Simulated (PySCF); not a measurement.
C₃H₈OSi₂, SMILES CO[Si@@H]1C=C[SiH2]1.

Geometry optimised at B3LYP-D3(BJ)/def2-SVP. The structure was generated by enumeration; whether it is a known compound was not checked. Other conformers were not sampled.

Two levels are set side by side: TDDFT-PBE/def2-SVPD (PySCF) and TDDFT-LC-ωPBE/def2-SVPD (PySCF). Vertical, same geometry. The lowest singlet is HOMO→LUMO 98 % with PBE and HOMO→LUMO 60 %, HOMO−1→LUMO 22 % with the other functional; states are paired by order. Differences are taken from unrounded values.

```csv
quantity,TDDFT-LC-ωPBE,TDDFT-PBE,TDDFT-PBE minus TDDFT-LC-ωPBE
lowest singlet excitation (eV),5.82,4.56,-1.27
lowest triplet excitation (TDA) (eV),4.06,4.17,0.11
```

Functionals without exact exchange tend to place singlet excitations lower, as here. Differences between two approximate levels are no errors against the true value.

Rough cost on one machine, each run with all the roots and properties that it gave: TDDFT-LC-ωPBE against TDDFT-PBE about 5 times.
